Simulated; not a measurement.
**Molecular dynamics of C4H12FGa**

input.yaml

```yaml
crystal:
  periodic: [false, false, false]
  atoms:
    - { symbol: Ga, position_ang: [-0.180851, -0.172222, -0.030377] }
    - { symbol: C, position_ang: [-0.237498, 0.187069, 2.106057] }
    - { symbol: H, position_ang: [-1.145626, 0.823427, 1.983711] }
    - { symbol: H, position_ang: [-0.596151, -0.539215, 2.876482] }
    - { symbol: C, position_ang: [0.947466, 0.996771, 2.646691] }
    - { symbol: H, position_ang: [0.732985, 1.467383, 3.62972] }
    - { symbol: H, position_ang: [1.845849, 0.358964, 2.779468] }
    - { symbol: H, position_ang: [1.239185, 1.811095, 1.952446] }
    - { symbol: C, position_ang: [1.420154, 0.614996, -0.875544] }
    - { symbol: H, position_ang: [1.623987, 0.121959, -1.847401] }
    - { symbol: H, position_ang: [1.271514, 1.696782, -1.071724] }
    - { symbol: H, position_ang: [2.309806, 0.497575, -0.226806] }
    - { symbol: C, position_ang: [-1.979019, -0.5232, -0.76828] }
    - { symbol: H, position_ang: [-2.585708, -1.119954, -0.05915] }
    - { symbol: H, position_ang: [-2.511171, 0.431028, -0.962344] }
    - { symbol: H, position_ang: [-1.915337, -1.07416, -1.72795] }
    - { symbol: F, position_ang: [0.435583, -1.996328, 0.862084] }
    - { symbol: H, position_ang: [0.163731, -1.16637, 1.54592] }
basis:
  gaussian: { orbitals: def2-SVP }
hamiltonian:
  xc: pbe
md:
  timestep: 0.5
  n_steps: 200
  ensemble: nve
  temperature: 100.0
  initial_velocities: maxwell_boltzmann
  seed: 10032
```

Launched with:

```bash
$ dft run input.yaml --threads 4 --pin off --max-ram 5120MiB --backend cpu --events-out ev --progress --plain --runs-dir out
```

It starts at the highest image of a converged band. Of that band: Neighbouring images differ by up to 1.4 eV, so the band resolves the path poorly. A vibrational analysis at the climbing image gives one clearly imaginary mode, 536i cm⁻¹: a first-order saddle point.

Output, in part (one step line in 3, the closing report, with atoms numbered from 0):

```
md step     0: t =     0.00 fs  T =   100.0 K  F+E_penalty+E_count = -59410.00792819 eV  E_kin = 0.206816 eV  conserved = -59409.80111219 eV  (30 SCF iters)
md step     3: t =     1.50 fs  T =    70.6 K  F+E_penalty+E_count = -59409.94606596 eV  E_kin = 0.146055 eV  conserved = -59409.80001067 eV  (32 SCF iters)
md step     6: t =     3.00 fs  T =    45.2 K  F+E_penalty+E_count = -59409.89275184 eV  E_kin = 0.093558 eV  conserved = -59409.79919385 eV  (32 SCF iters)
md step     9: t =     4.50 fs  T =    66.2 K  F+E_penalty+E_count = -59409.93742430 eV  E_kin = 0.136830 eV  conserved = -59409.80059457 eV  (32 SCF iters)
md step    12: t =     6.00 fs  T =    61.7 K  F+E_penalty+E_count = -59409.92825909 eV  E_kin = 0.127650 eV  conserved = -59409.80060865 eV  (32 SCF iters)
md step    15: t =     7.50 fs  T =    27.1 K  F+E_penalty+E_count = -59409.85534874 eV  E_kin = 0.056003 eV  conserved = -59409.79934557 eV  (32 SCF iters)
md step    18: t =     9.00 fs  T =    31.6 K  F+E_penalty+E_count = -59409.86486709 eV  E_kin = 0.065426 eV  conserved = -59409.79944103 eV  (32 SCF iters)
md step    21: t =    10.50 fs  T =    69.6 K  F+E_penalty+E_count = -59409.94462659 eV  E_kin = 0.143857 eV  conserved = -59409.80076979 eV  (32 SCF iters)
md step    24: t =    12.00 fs  T =    68.2 K  F+E_penalty+E_count = -59409.94167177 eV  E_kin = 0.141123 eV  conserved = -59409.80054877 eV  (32 SCF iters)
md step    27: t =    13.50 fs  T =    42.9 K  F+E_penalty+E_count = -59409.88786708 eV  E_kin = 0.088663 eV  conserved = -59409.79920395 eV  (32 SCF iters)
md step    30: t =    15.00 fs  T =    62.1 K  F+E_penalty+E_count = -59409.92863454 eV  E_kin = 0.128518 eV  conserved = -59409.80011641 eV  (32 SCF iters)
md step    33: t =    16.50 fs  T =    80.6 K  F+E_penalty+E_count = -59409.96752448 eV  E_kin = 0.166624 eV  conserved = -59409.80090066 eV  (32 SCF iters)
md step    36: t =    18.00 fs  T =    53.3 K  F+E_penalty+E_count = -59409.91008750 eV  E_kin = 0.110266 eV  conserved = -59409.79982196 eV  (32 SCF iters)
md step    39: t =    19.50 fs  T =    38.0 K  F+E_penalty+E_count = -59409.87781585 eV  E_kin = 0.078559 eV  conserved = -59409.79925641 eV  (31 SCF iters)
md step    42: t =    21.00 fs  T =    66.3 K  F+E_penalty+E_count = -59409.93743205 eV  E_kin = 0.137120 eV  conserved = -59409.80031177 eV  (32 SCF iters)
md step    45: t =    22.50 fs  T =    80.2 K  F+E_penalty+E_count = -59409.96655772 eV  E_kin = 0.165770 eV  conserved = -59409.80078818 eV  (32 SCF iters)
md step    48: t =    24.00 fs  T =    56.3 K  F+E_penalty+E_count = -59409.91606350 eV  E_kin = 0.116509 eV  conserved = -59409.79955497 eV  (32 SCF iters)
md step    51: t =    25.50 fs  T =    59.9 K  F+E_penalty+E_count = -59409.92356085 eV  E_kin = 0.123940 eV  conserved = -59409.79962103 eV  (32 SCF iters)
md step    54: t =    27.00 fs  T =    87.9 K  F+E_penalty+E_count = -59409.98256484 eV  E_kin = 0.181763 eV  conserved = -59409.80080231 eV  (32 SCF iters)
md step    57: t =    28.50 fs  T =    77.1 K  F+E_penalty+E_count = -59409.95979317 eV  E_kin = 0.159526 eV  conserved = -59409.80026681 eV  (32 SCF iters)
md step    60: t =    30.00 fs  T =    54.0 K  F+E_penalty+E_count = -59409.91098515 eV  E_kin = 0.111641 eV  conserved = -59409.79934384 eV  (32 SCF iters)
md step    63: t =    31.50 fs  T =    69.2 K  F+E_penalty+E_count = -59409.94308483 eV  E_kin = 0.143153 eV  conserved = -59409.79993161 eV  (32 SCF iters)
md step    66: t =    33.00 fs  T =    91.1 K  F+E_penalty+E_count = -59409.98924477 eV  E_kin = 0.188509 eV  conserved = -59409.80073537 eV  (32 SCF iters)
md step    69: t =    34.50 fs  T =    76.5 K  F+E_penalty+E_count = -59409.95817022 eV  E_kin = 0.158126 eV  conserved = -59409.80004377 eV  (32 SCF iters)
md step    72: t =    36.00 fs  T =    64.3 K  F+E_penalty+E_count = -59409.93237753 eV  E_kin = 0.132958 eV  conserved = -59409.79941981 eV  (32 SCF iters)
md step    75: t =    37.50 fs  T =    86.6 K  F+E_penalty+E_count = -59409.97960537 eV  E_kin = 0.179183 eV  conserved = -59409.80042283 eV  (32 SCF iters)
md step    78: t =    39.00 fs  T =    91.7 K  F+E_penalty+E_count = -59409.99024799 eV  E_kin = 0.189695 eV  conserved = -59409.80055266 eV  (32 SCF iters)
md step    81: t =    40.50 fs  T =    70.3 K  F+E_penalty+E_count = -59409.94491580 eV  E_kin = 0.145311 eV  conserved = -59409.79960453 eV  (32 SCF iters)
md step    84: t =    42.00 fs  T =    72.7 K  F+E_penalty+E_count = -59409.94993566 eV  E_kin = 0.150266 eV  conserved = -59409.79966968 eV  (32 SCF iters)
md step    87: t =    43.50 fs  T =    96.4 K  F+E_penalty+E_count = -59409.99989515 eV  E_kin = 0.199405 eV  conserved = -59409.80048983 eV  (32 SCF iters)
md step    90: t =    45.00 fs  T =    96.3 K  F+E_penalty+E_count = -59409.99950986 eV  E_kin = 0.199138 eV  conserved = -59409.80037175 eV  (32 SCF iters)
md step    93: t =    46.50 fs  T =    80.9 K  F+E_penalty+E_count = -59409.96693170 eV  E_kin = 0.167353 eV  conserved = -59409.79957910 eV  (32 SCF iters)
md step    96: t =    48.00 fs  T =    91.2 K  F+E_penalty+E_count = -59409.98872764 eV  E_kin = 0.188603 eV  conserved = -59409.80012417 eV  (31 SCF iters)
md step    99: t =    49.50 fs  T =   100.0 K  F+E_penalty+E_count = -59410.00744326 eV  E_kin = 0.206869 eV  conserved = -59409.80057445 eV  (29 SCF iters)
md step   102: t =    51.00 fs  T =    82.5 K  F+E_penalty+E_count = -59409.97052383 eV  E_kin = 0.170660 eV  conserved = -59409.79986336 eV  (32 SCF iters)
md step   105: t =    52.50 fs  T =    74.9 K  F+E_penalty+E_count = -59409.95459431 eV  E_kin = 0.154919 eV  conserved = -59409.79967573 eV  (32 SCF iters)
md step   108: t =    54.00 fs  T =    88.9 K  F+E_penalty+E_count = -59409.98415116 eV  E_kin = 0.183940 eV  conserved = -59409.80021078 eV  (32 SCF iters)
md step   111: t =    55.50 fs  T =    95.1 K  F+E_penalty+E_count = -59409.99700232 eV  E_kin = 0.196693 eV  conserved = -59409.80030969 eV  (32 SCF iters)
md step   114: t =    57.00 fs  T =    88.6 K  F+E_penalty+E_count = -59409.98314474 eV  E_kin = 0.183301 eV  conserved = -59409.79984406 eV  (32 SCF iters)
md step   117: t =    58.50 fs  T =    93.7 K  F+E_penalty+E_count = -59409.99377361 eV  E_kin = 0.193718 eV  conserved = -59409.80005598 eV  (32 SCF iters)
md step   120: t =    60.00 fs  T =   100.2 K  F+E_penalty+E_count = -59410.00753175 eV  E_kin = 0.207137 eV  conserved = -59409.80039473 eV  (32 SCF iters)
md step   123: t =    61.50 fs  T =    89.6 K  F+E_penalty+E_count = -59409.98526986 eV  E_kin = 0.185213 eV  conserved = -59409.80005713 eV  (31 SCF iters)
md step   126: t =    63.00 fs  T =    78.6 K  F+E_penalty+E_count = -59409.96231198 eV  E_kin = 0.162469 eV  conserved = -59409.79984296 eV  (31 SCF iters)
md step   129: t =    64.50 fs  T =    79.8 K  F+E_penalty+E_count = -59409.96498001 eV  E_kin = 0.164961 eV  conserved = -59409.80001855 eV  (31 SCF iters)
md step   132: t =    66.00 fs  T =    83.4 K  F+E_penalty+E_count = -59409.97266632 eV  E_kin = 0.172513 eV  conserved = -59409.80015320 eV  (31 SCF iters)
md step   135: t =    67.50 fs  T =    82.4 K  F+E_penalty+E_count = -59409.97046386 eV  E_kin = 0.170480 eV  conserved = -59409.79998413 eV  (31 SCF iters)
md step   138: t =    69.00 fs  T =    86.0 K  F+E_penalty+E_count = -59409.97783239 eV  E_kin = 0.177831 eV  conserved = -59409.80000112 eV  (30 SCF iters)
md step   141: t =    70.50 fs  T =    93.1 K  F+E_penalty+E_count = -59409.99272828 eV  E_kin = 0.192452 eV  conserved = -59409.80027596 eV  (31 SCF iters)
md step   144: t =    72.00 fs  T =    89.2 K  F+E_penalty+E_count = -59409.98472119 eV  E_kin = 0.184533 eV  conserved = -59409.80018848 eV  (31 SCF iters)
md step   147: t =    73.50 fs  T =    78.7 K  F+E_penalty+E_count = -59409.96274463 eV  E_kin = 0.162790 eV  conserved = -59409.79995417 eV  (31 SCF iters)
md step   150: t =    75.00 fs  T =    73.9 K  F+E_penalty+E_count = -59409.95279088 eV  E_kin = 0.152776 eV  conserved = -59409.80001458 eV  (31 SCF iters)
md step   153: t =    76.50 fs  T =    71.8 K  F+E_penalty+E_count = -59409.94861804 eV  E_kin = 0.148508 eV  conserved = -59409.80010966 eV  (31 SCF iters)
md step   156: t =    78.00 fs  T =    67.7 K  F+E_penalty+E_count = -59409.93996295 eV  E_kin = 0.139990 eV  conserved = -59409.79997262 eV  (31 SCF iters)
md step   159: t =    79.50 fs  T =    69.7 K  F+E_penalty+E_count = -59409.94409749 eV  E_kin = 0.144135 eV  conserved = -59409.79996279 eV  (31 SCF iters)
md step   162: t =    81.00 fs  T =    77.8 K  F+E_penalty+E_count = -59409.96116200 eV  E_kin = 0.160905 eV  conserved = -59409.80025674 eV  (31 SCF iters)
md step   165: t =    82.50 fs  T =    78.1 K  F+E_penalty+E_count = -59409.96154942 eV  E_kin = 0.161436 eV  conserved = -59409.80011321 eV  (31 SCF iters)
md step   168: t =    84.00 fs  T =    76.2 K  F+E_penalty+E_count = -59409.95766973 eV  E_kin = 0.157642 eV  conserved = -59409.80002744 eV  (31 SCF iters)
md step   171: t =    85.50 fs  T =    76.1 K  F+E_penalty+E_count = -59409.95766129 eV  E_kin = 0.157460 eV  conserved = -59409.80020120 eV  (31 SCF iters)
md step   174: t =    87.00 fs  T =    68.6 K  F+E_penalty+E_count = -59409.94198521 eV  E_kin = 0.141889 eV  conserved = -59409.80009634 eV  (31 SCF iters)
md step   177: t =    88.50 fs  T =    59.4 K  F+E_penalty+E_count = -59409.92275612 eV  E_kin = 0.122913 eV  conserved = -59409.79984268 eV  (31 SCF iters)
md step   180: t =    90.00 fs  T =    62.7 K  F+E_penalty+E_count = -59409.92959568 eV  E_kin = 0.129575 eV  conserved = -59409.80002073 eV  (31 SCF iters)
md step   183: t =    91.50 fs  T =    68.7 K  F+E_penalty+E_count = -59409.94245994 eV  E_kin = 0.142164 eV  conserved = -59409.80029606 eV  (31 SCF iters)
md step   186: t =    93.00 fs  T =    65.5 K  F+E_penalty+E_count = -59409.93534710 eV  E_kin = 0.135418 eV  conserved = -59409.79992873 eV  (31 SCF iters)
md step   189: t =    94.50 fs  T =    70.7 K  F+E_penalty+E_count = -59409.94625315 eV  E_kin = 0.146292 eV  conserved = -59409.79996122 eV  (31 SCF iters)
md step   192: t =    96.00 fs  T =    82.1 K  F+E_penalty+E_count = -59409.97010991 eV  E_kin = 0.169742 eV  conserved = -59409.80036783 eV  (31 SCF iters)
md step   195: t =    97.50 fs  T =    77.2 K  F+E_penalty+E_count = -59409.95981397 eV  E_kin = 0.159645 eV  conserved = -59409.80016848 eV  (31 SCF iters)
md step   198: t =    99.00 fs  T =    65.4 K  F+E_penalty+E_count = -59409.93519116 eV  E_kin = 0.135350 eV  conserved = -59409.79984158 eV  (31 SCF iters)
md step   200: t =   100.00 fs  T =    64.3 K  F+E_penalty+E_count = -59409.93288964 eV  E_kin = 0.133015 eV  conserved = -59409.79987464 eV  (31 SCF iters)
Total energy: -59409.93293158 eV, -2183.2747657367 hartree
Atom 0 at    -0.211254    -0.048973     0.043955 Å, force     0.130721     0.075665    -0.307779 eV/Å
Atom 1 at    -0.320619     0.326783     2.047506 Å, force    -0.403627    -0.564348    -0.059127 eV/Å
Atom 2 at    -1.230532     0.985856     2.161224 Å, force     0.278861    -0.477296     0.001795 eV/Å
Atom 3 at    -0.565691    -0.623503     2.632450 Å, force     0.006987     0.614943    -0.224597 eV/Å
Atom 4 at     0.906382     1.027998     2.610998 Å, force     0.413565    -0.074684    -0.291543 eV/Å
Atom 5 at     0.840339     1.230679     3.693140 Å, force     0.025057     0.040936     0.253031 eV/Å
Atom 6 at     1.852486     0.465151     2.416420 Å, force    -0.206874     0.040364     0.153504 eV/Å
Atom 7 at     1.040823     1.997070     2.096748 Å, force     0.072784     0.201296     0.027949 eV/Å
Atom 8 at     1.390340     0.477502    -1.027798 Å, force     0.154471     1.144944     0.815243 eV/Å
Atom 9 at     1.570534    -0.192726    -1.868960 Å, force     0.204739    -0.505571    -0.299836 eV/Å
Atom 10 at     1.179840     1.487869    -1.497886 Å, force     0.109359    -0.495653     0.366795 eV/Å
Atom 11 at     2.306954     0.592853    -0.372850 Å, force    -0.489055    -0.141633    -0.598035 eV/Å
Atom 12 at    -1.892076    -0.520770    -0.889536 Å, force     0.420595    -0.563383    -0.770428 eV/Å
Atom 13 at    -2.393943    -1.323014    -0.329466 Å, force    -0.178758    -0.364716     0.023421 eV/Å
Atom 14 at    -2.583535     0.325977    -0.856339 Å, force    -0.299065     0.520537    -0.093365 eV/Å
Atom 15 at    -1.748053    -0.841463    -1.973660 Å, force    -0.127470     0.265012     0.940253 eV/Å
Atom 16 at     0.582229    -2.415209     0.884287 Å, force    -0.114494     0.306082    -0.025822 eV/Å
Atom 17 at     0.302174    -1.853918     1.593553 Å, force     0.002202    -0.022494     0.088540 eV/Å
Dipole moment:    -0.082397     0.146605     0.257553 e Å
```

All steps were run. The conserved energy stayed within 0.11 meV per atom of its start (net change 0.069 meV per atom), so the integration is sound. A run of 0.1 ps of so small a system gives no equilibrium averages. The orbitals stay closed-shell, which can raise the energy where a bond breaks towards radicals; this wasn't checked here.

Between its relaxed ends the band would form Ga1–F17, C2–H18 and break Ga1–C2, F17–H18. These pairs go: Ga1–F17 2.12 → 2.63 Å, C2–H18 1.52 → 2.31 Å, Ga1–C2 2.17 → 2.04 Å, F17–H18 1.11 → 0.95 Å. In the last frame they stand as before the step (other bonds may differ from the relaxed reactants and products). Also parted: Ga1–H18 1.90 → 2.43 Å. It ends as C4H11Ga + FH. Pairs count as bonded within 1.25 times the sum of covalent radii (0.12 Å more for H–H).

Last frame:

```xyz
18
Properties=species:S:1:pos:R:3
Ga -0.211 -0.049 0.044
C -0.321 0.327 2.047
H -1.230 0.986 2.161
H -0.566 -0.624 2.632
C 0.906 1.028 2.611
H 0.840 1.231 3.693
H 1.853 0.465 2.416
H 1.041 1.997 2.097
C 1.390 0.477 -1.028
H 1.571 -0.193 -1.869
H 1.180 1.488 -1.498
H 2.307 0.593 -0.373
C -1.892 -0.521 -0.889
H -2.394 -1.323 -0.330
H -2.583 0.326 -0.856
H -1.748 -0.842 -1.974
F 0.582 -2.415 0.884
H 0.302 -1.854 1.594
```

Time of the run: 6.5 min on 4 threads of Arm Neoverse V2, on a shared host, peak memory 0.25 GiB.
